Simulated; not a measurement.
Values are calculated unless marked as measured or tabulated.
All-electron atom: Tb40+ in [Ar] 3d5 4f2 (not the ground configuration). Level of theory: Dirac Kohn-Sham, PBE, spin-unpolarised, spherical densities, point nucleus; open shells fill j = l - 1/2 first (a radial shooting solver on a logarithmic mesh with Libxc functionals).

Normalised radial functions P(r) = r R(r) (large component), r in bohr:

r,3d3/2,3d5/2
0.001759,0.0002,0.0001
0.002236,0.0003,0.0001
0.00282,0.0006,0.0003
0.003585,0.0010,0.0006
0.004521,0.0018,0.0011
0.005747,0.0033,0.0023
0.007247,0.0060,0.0043
0.009213,0.0111,0.0085
0.01162,0.0201,0.0160
0.01477,0.0369,0.0306
0.01863,0.0655,0.0561
0.02368,0.1171,0.1030
0.02986,0.2008,0.1807
0.03796,0.3407,0.3127
0.04788,0.5480,0.5113
0.06086,0.8540,0.8087
0.07676,1.2376,1.1868
0.09758,1.6858,1.6361
0.1231,2.0789,2.0397
0.1564,2.3047,2.2862
0.1973,2.2229,2.2286
0.2508,1.7981,1.8235
0.3163,1.1881,1.2194
0.4021,0.5901,0.6140
0.5071,0.2156,0.2278
0.6446,0.0493,0.0530
0.8129,0.0070,0.0076
1.033,0.0005,0.0005
1.303,0.0000,0.0000

3d3/2: eigenvalue -3141.5 eV, 0 radial nodes, <r> = 0.199 bohr, 90 % of the charge inside 0.306 bohr. 3d5/2: eigenvalue -3101.5 eV, 0 radial nodes, <r> = 0.202 bohr, 90 % of the charge inside 0.311 bohr.

The calculation behind this took 0.13 s of wall time on one thread of Arm Neoverse N1. The host was shared, so the time is rough.
